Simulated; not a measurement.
All-electron atom: Os3+ in [Xe] 4f14 5d5. Calculated with a radial shooting solver on a logarithmic mesh with Libxc functionals: Dirac Kohn-Sham, BLYP, spin-unpolarised, spherical densities, finite nucleus; open shells are shared between the two j in proportion to 2j + 1; Fermi nuclear charge, rms radius 5.4126 fm.

Normalised radial functions P(r) = r R(r) (large component), r in bohr:

```
   r/bohr * 5s1/2, o 5d5/2 (the largest magnitude, 1.17, reaches the edge; | marks zero, & curves that meet)
 0.002391                             o  *
 0.002761                             o  *
 0.003189                             o   *
 0.003683                             o   *
 0.004253                             o   *
 0.004912                             o   *
 0.005672                             o   *
 0.006499                             o    *
 0.007505                             o    *
 0.008668                             o    *
  0.01001                             o   *
  0.01156                             o   *
  0.01335                             o  *
  0.01542                             o  *
  0.01781                             o*
  0.02057                             &
  0.02375                            *|o
  0.02743                          *  |o
  0.03143                         *   |o
  0.03629                       *     |o
  0.04191                      *      | o
  0.04841                      *      |  o
   0.0559                      *      |  o
  0.06456                        *    |   o
  0.07456                          *  |    o
  0.08611                             |*    o
  0.09945                             |   * o
   0.1148                             |     o *
   0.1316                             |     o   *
    0.152                             |    o    *
   0.1755                             |  o    *
   0.2027                             o  *
   0.2341                          &  |
   0.2703                   *   o     |
   0.3122               *     o       |
   0.3605              *     o        |
   0.4164                  * o        |
   0.4809                      o  *   |
   0.5554                          o  |     *
   0.6363                             | o            *
   0.7348                             |      o               *
   0.8486                             |           o              *
   0.9801                             |               o          *
    1.132                             |                  o    *
    1.307                             |                  *o
     1.51                             |            *     o
    1.743                             |       *         o
    2.013                             |   *          o
    2.325                             | *         o
    2.664                             |*       o
    3.077                             *     o
    3.553                             *   o
    4.104                             * o
    4.739                             *o
    5.473                             &
```

5s1/2: eigenvalue -121.84 eV, 4 radial nodes at r = 0.0210, 0.0841, 0.218, 0.510 bohr, <r> = 1.00 bohr, 90 % of the charge inside 1.44 bohr. 5d5/2: eigenvalue -34.368 eV, 2 radial nodes at r = 0.206, 0.607 bohr, <r> = 1.64 bohr, 90 % of the charge inside 2.48 bohr.

Timing: the calculation behind this needed 0.19 s on one thread (processor not recorded).
